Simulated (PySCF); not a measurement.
Bonds: Zr1-C2 2.474 Å, Zr1-C3 2.483 Å, Zr1-C4 2.468 Å, Zr1-C5 2.470 Å, Zr1-C6 2.479 Å, C2-C3 1.416 Å, C2-C6 1.416 Å, C3-C4 1.416 Å, C4-C5 1.416 Å, C5-C6 1.417 Å. Zr1 carries H12, H13, H14; C2 carries H7; C3 carries H8; C4 carries H9; C5 carries H10; C6 carries H11.

Geometry: PBE0-D3(BJ)/def2-SVP; GIAO shifts from PySCF 2.14, gas phase, scalar relativity only through the core potential, averaged over equivalent atoms.

At PBE0/pcSseg-1 (def2-TZVP on Zr) (165 basis functions, 22 s wall time on 1 thread of an Intel Xeon 6975P-C, shared host):
```tsv
atoms	δ (ppm)
C2/C3/C4/C5/C6	115.6
H7/H8/H9/H10/H11	6.72
H12/H13/H14	4.99
```

References, each an isolated molecule treated in the same way: $^{13}$C (σref 184.41) and $^{1}$H (σref 31.27) against TMS.

Task: What do these become at B3LYP/pcSseg-1 (def2-TZVP on Zr)?

Result: 
```
           atoms  δ at B3LYP/pcSseg-1 (def2-TZVP on Zr)  change
  C2/C3/C4/C5/C6                                  116.5    +0.9
H7/H8/H9/H10/H11                                   6.63   -0.09
     H12/H13/H14                                   4.99   +0.00
```

Chemical shifts δ = σref − σ; TMS for $^{13}$C (179.24 ppm), $^{1}$H (31.38 ppm), all at this level.

The largest change is at C2/C3/C4/C5/C6 (carbon bonded to 2 C, Zr, H). Cost: 165 basis functions, 16 s wall time on 1 thread of an Intel Xeon 6975P-C, shared host.

Zr is described by an effective core potential, so it has no shielding of its own here; spin–orbit effects on the atoms bonded to it, which can be large, are absent, and the values of these neighbours are rough. The averaged C atoms aren't alike in the static structure (σ from 58 to 79 ppm); the average presumes fast exchange among these sites.
